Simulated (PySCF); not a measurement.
Isomers of C6H6N2S. Computed with PySCF 2.14.0, density-fitted response routines, TDDFT B3LYP/def2-SVPD, vertical, gas phase, core orbitals frozen in the response. Geometries: GFN2-xTB; one conformer of each isolated species. Triplets are in the Tamm–Dancoff approximation.

A. `c1(C(N)=S)cccnc1`
B. `NC(=S)c1ccncc1`
C. `C[C@@H](C#N)c1nccs1`

Lowest singlet levels (six at most, fewer where fewer were computed) with oscillator strengths:

1. 235 nm (f 0.001); 231 nm (f 0.102); 212 nm (f 0.001); 198 nm (f 0.046); 189 nm (f 0.001); 182 nm (f 0.035); T1 3.74 eV
2. 470 nm (f 0.003); 316 nm (f 0.034); 303 nm (f 0.088); 280 nm (f 0.014); 264 nm (f 0.036); 249 nm (f 0.002); T1 2.33 eV
3. 454 nm (f 0.003); 311 nm (f 0.029); 302 nm (f 0.086); 296 nm (f 0.035); 267 nm (f 0.016); 254 nm (f 0.002); T1 2.43 eV

Task: Which spectrum belongs to which structure?

Result: 1 = C, 2 = B, 3 = A.
- A: S1 at 2.73 eV, HOMO→LUMO (97%); Löwdin shares by element: HOMO sulfur 75%, carbon 11% or more; LUMO carbon 42% or more, sulfur 20% (atoms not listed hold the other 39%); HOMO -6.11 and LUMO -2.28 eV.
- B: S1 at 2.64 eV, HOMO→LUMO (97%); Löwdin shares by element: HOMO sulfur 75%, carbon 11% or more; LUMO carbon 31% or more, sulfur 20%, nitrogen 11% or more (atoms not listed hold the other 37%); HOMO -6.21 and LUMO -2.47 eV.
- C: S1 at 5.28 eV, HOMO-1→LUMO (99%); Löwdin shares by element: HOMO carbon 68% or more, sulfur 14% (atoms not listed hold the other 19%); LUMO carbon 40% or more, sulfur 22%, nitrogen 15% or more (atoms not listed hold the other 23%); HOMO -7.31 and LUMO -1.49 eV.
A and B have S1 within 0.09 eV of each other; their strongest listed levels stand at 4.10 eV (f 0.086) and 4.09 eV (f 0.088).

Run times: 3 timed runs behind this (TDDFT B3LYP/def2-SVPD; inputs of 15 atoms) took 50 to 68 s of wall time each, on one thread of Arm Neoverse V1 (where recorded). Some hosts were shared with other jobs.
